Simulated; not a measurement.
Relaxation of [AlH2]+ (multiplicity 1; pre-relaxed with r2SCANh/def2-TZVP). Method: frozen-core CCSD(T)/def2-TZVP, restricted.

Input:
```yaml
crystal:
  periodic: [false, false, false]
  atoms:
    - { symbol: Al, position_ang: [0.000086, 0.000011, -0.000197] }
    - { symbol: H, position_ang: [0.244303, -1.526878, 0.085901] }
    - { symbol: H, position_ang: [-0.24439, 1.526867, -0.085705] }
basis:
  gaussian: { orbitals: def2-TZVP }
correlation:
  method: ccsd_t
scf:
  omitted_lower_state_checks: [cluster_reference, increment]
total_charge: 1
magnetization:
  spin_polarized: false
relax:
  f_tol: 0.004
  max_steps: 150
  escape_saddle: false
```

Output:

```
[...]
these checks for a lower state are left out or cut short: cluster_reference, increment
integrals: 0.01 GiB planned
356 factors; integrals over basis functions are off by at most 5.6e-4 eV
mean field: 0.06 GiB planned
mean field evaluation 1: about -6606.2049 eV, gradient 7.5e0 eV
mean field evaluation 2: about -6606.2047 eV, gradient 7.5e0 eV
mean field evaluation 4: about -6606.5125 eV, gradient 2.0e-1 eV
mean field evaluation 8: about -6606.5127 eV, gradient 8.6e-6 eV
mean field -6606.51274758 eV, -242.7848654182 hartree, gradient 8.6e-6 eV, S^2 0.000000; 0 other end points of the search recorded, 0 dependent functions left out
5 core orbitals not correlated
reference -6606.51274758 eV, -242.7848654182 hartree; 2, 2 occupied and 42, 42 virtual orbitals, 356 factors
densities: 0.09 GiB planned
second order -1.50988637 eV of doubles, -0.00000000 eV of singles
coupled cluster: 0.08 GiB planned
cycle   1  -1.83714655 eV  change   -3.3e-1 eV  update   4.6e-2  0.01 s
cycle   2  -1.98695412 eV  change   -1.5e-1 eV  update   1.8e-2  0.01 s
cycle   3  -1.99036632 eV  change   -3.4e-3 eV  update   4.5e-3  0.01 s
cycle   4  -1.99091831 eV  change   -5.5e-4 eV  update   1.6e-3  0.01 s
cycle   5  -1.99089524 eV  change    2.3e-5 eV  update   4.7e-4  0.01 s
cycle   6  -1.99087952 eV  change    1.6e-5 eV  update   1.0e-4  0.01 s
cycle   7  -1.99091686 eV  change   -3.7e-5 eV  update   2.3e-5  0.01 s
cycle   8  -1.99092198 eV  change   -5.1e-6 eV  update   5.6e-6  0.01 s
cycle   9  -1.99091988 eV  change    2.1e-6 eV  update   1.1e-6  0.01 s
perturbative tasks: 0 of 56
perturbative correction -0.01835531 eV, -0.0006745453 hartree
the calculation of the forces begins
relax step   1: F+E_penalty+E_count = -6608.52202276 eV  Δ(F+E_penalty+E_count) = +0.000e0 eV  max|allowed force component| = 1.471e-2 eV/Å  Δτ_max = 0.0000 Å  (31 SCF iters, accepted)
these checks for a lower state are left out or cut short: starts, cluster_reference, orbital_swaps, neighbouring_geometries, increment
integrals: 0.01 GiB planned
356 factors; integrals over basis functions are off by at most 5.6e-4 eV
mean field: 0.06 GiB planned
mean field evaluation 16: about -6606.5125 eV, gradient 1.2e-6 eV
mean field -6606.51246607 eV, -242.7848550732 hartree, gradient 1.2e-6 eV, S^2 0.000000; 0 other end points of the search recorded, 0 dependent functions left out
5 core orbitals not correlated
reference -6606.51246607 eV, -242.7848550732 hartree; 2, 2 occupied and 42, 42 virtual orbitals, 356 factors
densities: 0.09 GiB planned
second order -1.51000679 eV of doubles, -0.00000000 eV of singles
coupled cluster: 0.08 GiB planned
cycle   1  -1.83730735 eV  change   -3.3e-1 eV  update   4.6e-2  0.01 s
cycle   2  -1.98720945 eV  change   -1.5e-1 eV  update   1.8e-2  0.01 s
cycle   3  -1.99063278 eV  change   -3.4e-3 eV  update   4.5e-3  0.01 s
cycle   4  -1.99118757 eV  change   -5.5e-4 eV  update   1.6e-3  0.01 s
cycle   5  -1.99116504 eV  change    2.3e-5 eV  update   4.8e-4  0.01 s
cycle   6  -1.99114933 eV  change    1.6e-5 eV  update   1.0e-4  0.01 s
cycle   7  -1.99118686 eV  change   -3.8e-5 eV  update   2.3e-5  0.01 s
cycle   8  -1.99119204 eV  change   -5.2e-6 eV  update   5.6e-6  0.01 s
cycle   9  -1.99118976 eV  change    2.3e-6 eV  update   1.1e-6  0.01 s
perturbative tasks: 0 of 56
perturbative correction -0.01838067 eV, -0.0006754771 hartree
the calculation of the forces begins
relax step   2: F+E_penalty+E_count = -6608.52203650 eV  Δ(F+E_penalty+E_count) = -1.374e-5 eV  max|allowed force component| = 2.676e-3 eV/Å  Δτ_max = 0.0008 Å  (24 SCF iters, accepted)
these checks for a lower state are left out or cut short: cluster_reference, increment
integrals: 0.01 GiB planned
356 factors; integrals over basis functions are off by at most 5.6e-4 eV
mean field: 0.06 GiB planned
mean field -6606.51246607 eV, -242.7848550732 hartree, gradient 1.2e-6 eV, S^2 0.000000; 1 other end points of the search recorded, 0 dependent functions left out
5 core orbitals not correlated
reference -6606.51246607 eV, -242.7848550732 hartree; 2, 2 occupied and 42, 42 virtual orbitals, 356 factors
densities: 0.09 GiB planned
second order -1.51000679 eV of doubles, -0.00000000 eV of singles
coupled cluster: 0.08 GiB planned
cycle   1  -1.83730735 eV  change   -3.3e-1 eV  update   4.6e-2  0.01 s
cycle   2  -1.98720945 eV  change   -1.5e-1 eV  update   1.8e-2  0.01 s
cycle   3  -1.99063278 eV  change   -3.4e-3 eV  update   4.5e-3  0.01 s
cycle   4  -1.99118757 eV  change   -5.5e-4 eV  update   1.6e-3  0.01 s
cycle   5  -1.99116504 eV  change    2.3e-5 eV  update   4.8e-4  0.01 s
cycle   6  -1.99114933 eV  change    1.6e-5 eV  update   1.0e-4  0.01 s
cycle   7  -1.99118686 eV  change   -3.8e-5 eV  update   2.3e-5  0.01 s
cycle   8  -1.99119204 eV  change   -5.2e-6 eV  update   5.6e-6  0.01 s
cycle   9  -1.99118976 eV  change    2.3e-6 eV  update   1.1e-6  0.01 s
perturbative tasks: 0 of 56
perturbative correction -0.01838067 eV, -0.0006754771 hartree
the calculation of the forces begins
mean field evaluation 32: about -6606.5127 eV, gradient 2.2e-2 eV
Total energy: -6608.52203650 eV, -242.8587054243 hartree
Atom 0 at     0.000040     0.000003    -0.000090 Å, force    -0.000102    -0.000067     0.000254 eV/Å
Atom 1 at     0.244450    -1.527651     0.085891 Å, force     0.000474    -0.002610     0.000022 eV/Å
Atom 2 at    -0.244491     1.527648    -0.085802 Å, force    -0.000372     0.002676    -0.000275 eV/Å
Dipole moment:     0.000038     0.000001    -0.000085 e Å
Checks for a lower state left out: cluster_reference, increment
```

Vibrations at the relaxed geometry, end of the output:

```
cycle   3  -1.99105810 eV  change   -3.4e-3 eV  update   4.5e-3  0.01 s
cycle   4  -1.99161820 eV  change   -5.6e-4 eV  update   1.6e-3  0.01 s
cycle   5  -1.99159653 eV  change    2.2e-5 eV  update   4.8e-4  0.01 s
cycle   6  -1.99158070 eV  change    1.6e-5 eV  update   1.0e-4  0.01 s
cycle   7  -1.99161831 eV  change   -3.8e-5 eV  update   2.4e-5  0.01 s
cycle   8  -1.99162350 eV  change   -5.2e-6 eV  update   5.7e-6  0.01 s
cycle   9  -1.99162135 eV  change    2.2e-6 eV  update   1.1e-6  0.01 s
perturbative tasks: 0 of 56
perturbative correction -0.01842105 eV, -0.0006769612 hartree
the calculation of the forces begins
Total energy: -6608.52203625 eV, -242.8587054149 hartree
Atom 0 at     0.000040     0.000003    -0.000090 Å, force    -0.000112    -0.000004     0.000250 eV/Å
Atom 1 at     0.244450    -1.527651     0.085891 Å, force     0.000479    -0.002641     0.000023 eV/Å
Atom 2 at    -0.244491     1.527648    -0.085802 Å, force    -0.000367     0.002645    -0.000274 eV/Å
Dipole moment:     0.000038     0.000001    -0.000085 e Å
Vibrations: 518.63 518.63 2029.44 2120.44 cm⁻¹, zero-point energy 0.321562 eV
Checks for a lower state left out: cluster_reference, increment
```

Outcome: the intended bonds are there, in a shape that is linear; minimum. No other multiplicity that converged ends lower. Bonds are judged by distance (1.2 times the sum of covalent radii, 1.32 for bridging hydrogen, 1.5 where pieces are held stiffly; atoms across a flat four-ring of two O, N, S or halogen bridges, and doubly bridged s-block atoms, are not joined).
